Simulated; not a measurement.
trans-V(THF)2Br4 (C₈H₁₆Br₄O₂V), relaxed as a doublet with UKS PBE-D4/def2-SVP, starting from the GFN2-xTB geometry. Force threshold 0.03 eV/Å.

Start:

```xyz
31

Br    0.023   -2.449   -0.115
Br   -0.163    2.434    0.117
Br    0.433    0.107   -2.319
Br   -0.407   -0.109    2.354
C     2.993   -0.945   -0.042
C     4.373   -0.320    0.133
C     4.141    0.587    1.338
C     2.738    1.109    1.049
C    -2.928   -1.078    0.111
C    -4.337   -0.542   -0.112
C    -4.138    0.293   -1.374
C    -2.768    0.906   -1.109
O     2.051    0.042    0.391
O    -2.039   -0.064   -0.356
V    -0.144   -0.011   -0.010
H     2.775   -1.213   -1.083
H     2.880   -1.838    0.589
H     5.142   -1.071    0.298
H     4.635    0.273   -0.744
H     4.148    0.005    2.260
H     4.867    1.392    1.419
H     2.184    1.379    1.955
H     2.775    1.978    0.376
H    -2.706   -1.286    1.165
H    -2.754   -1.992   -0.476
H    -5.063   -1.341   -0.233
H    -4.640    0.093    0.722
H    -4.106   -0.348   -2.256
H    -4.903    1.053   -1.515
H    -2.211    1.135   -2.026
H    -2.853    1.823   -0.507
```

```tsv
step	energy (eV)	largest force component (eV/Å)	SCF passes
1	-318420.8077	1.384	58
2	-318421.0318	0.813	39
3	-318421.0391	0.331	39
4	-318421.0808	0.417	42
5	-318421.1004	0.072	36
6	-318421.1020	0.035	39
7	-318421.1032	0.024	37
8	-318421.1040	0.026	38
9	-318421.1045	0.023	38
```

Force components are those of the run's own axes.

End:

```tsv
atom	x (Å)	y (Å)	z (Å)
Br1	0.0453	-2.4456	-0.1970
Br2	-0.1669	2.4411	0.1777
Br3	0.4665	0.1936	-2.3939
Br4	-0.3632	-0.1903	2.4142
C5	2.9896	-0.9071	-0.1643
C6	4.3461	-0.2608	0.0847
C7	4.0972	0.5162	1.3851
C8	2.6994	1.0768	1.1580
C9	-2.9497	-1.0199	0.2580
C10	-4.3300	-0.4628	-0.0554
C11	-4.1117	0.2091	-1.4183
C12	-2.7419	0.8488	-1.2504
O13	2.0250	0.0591	0.3555
O14	-2.0242	-0.0613	-0.3531
V15	-0.0474	-0.0020	-0.0070
H16	2.7451	-1.0792	-1.2306
H17	2.8576	-1.8560	0.3961
H18	5.1546	-1.0133	0.1665
H19	4.6041	0.4346	-0.7416
H20	4.1047	-0.1710	2.2573
H21	4.8394	1.3170	1.5714
H22	2.1017	1.2233	2.0790
H23	2.7059	2.0218	0.5757
H24	-2.6885	-1.0771	1.3331
H25	-2.7478	-2.0066	-0.2112
H26	-5.1001	-1.2583	-0.0740
H27	-4.6286	0.2876	0.7065
H28	-4.0901	-0.5495	-2.2288
H29	-4.8874	0.9583	-1.6701
H30	-2.1355	0.9331	-2.1737
H31	-2.7691	1.8402	-0.7495
```

By distances, no bond broke or formed. The bond that changes most is O13–V15, from 2.23 to 2.10 Å (atoms count from 1).

The force fell under the threshold at step 7, but the optimiser went on. No frequencies were taken in this run, so the end may be a saddle point.

It took 64 s on 4 threads of AMD EPYC 7R13 on a shared host and a share (37 GiB) of an NVIDIA H100 80GB HBM3, peak host memory 1.1 GiB.
